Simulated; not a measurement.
## Ligand exchange: C2H9FSi2 + C4H11BO → C2H10OSi2 + C4H10BF

Gas-phase species: C2H9FSi2 `F[SiH2]CC[SiH3]`, singlet; C4H11BO `CCB(O)CC`, singlet; C2H10OSi2 `O[SiH2]CC[SiH3]`, singlet; C4H10BF `CCB(F)CC`, singlet. The partners trade F for OH: Si–F and B–OH bonds give way to Si–OH and B–F.

Shapes, held fixed at every level: PBE0-D4/def2-TZVP. Flexible molecules stand in one conformer, not always the lowest. Programs: an electronic-structure code. Electronic energies: no zero-point or thermal term.

**Question.** Estimate ΔE of this reaction.

**Answer.** The highest level, CCSD(T)/CBS estimate, gives ΔE = +27.2 kJ/mol; the levels span +20.9 to +27.7. The column of differences is taken from that level and isn't an error. No measured value is set beside it here. The CBS estimate extrapolates MP2 from def2-TZVPP and def2-QZVPP and adds CCSD(T) − MP2 in the triple-zeta set, cores frozen.

```json
{"level": "HF/def2-TZVPP", "kind": "Hartree–Fock", "ΔE (kJ/mol)": "+20.9", "less CCSD(T)/CBS estimate": "-6.3"}
{"level": "BHLYP-D4/def2-TZVPP", "kind": "global hybrid", "ΔE (kJ/mol)": "+23.2", "less CCSD(T)/CBS estimate": "-4.0"}
{"level": "r2SCAN0-D4/def2-TZVPP", "kind": "global hybrid", "ΔE (kJ/mol)": "+22.0", "less CCSD(T)/CBS estimate": "-5.2"}
{"level": "wB97X-V/def2-TZVPP", "kind": "range-separated hybrid", "ΔE (kJ/mol)": "+23.9", "less CCSD(T)/CBS estimate": "-3.3"}
{"level": "B2PLYP/def2-TZVPP", "kind": "double hybrid", "ΔE (kJ/mol)": "+24.3", "less CCSD(T)/CBS estimate": "-2.9"}
{"level": "MP2/def2-TZVPP", "kind": "perturbation theory", "ΔE (kJ/mol)": "+27.7", "less CCSD(T)/CBS estimate": "+0.5"}
{"level": "CCSD(T)/def2-TZVPP", "kind": "coupled cluster or CI", "ΔE (kJ/mol)": "+26.1", "less CCSD(T)/CBS estimate": "-1.1"}
{"level": "CCSD(T)/CBS estimate", "kind": "coupled cluster or CI", "ΔE (kJ/mol)": "+27.2", "less CCSD(T)/CBS estimate": "0.0"}
```

Time and hardware: 27 timed runs behind this (inputs of 14 to 17 atoms) needed 1.5 s to 7.4 min of wall time each (median 6.5 s), on 2 to 8 threads of various AMD EPYC and Intel Xeon processors, plus one NVIDIA H100 GPU for 7 of the runs. The hosts and some GPUs were shared, so the times are rough. The program was a development build.
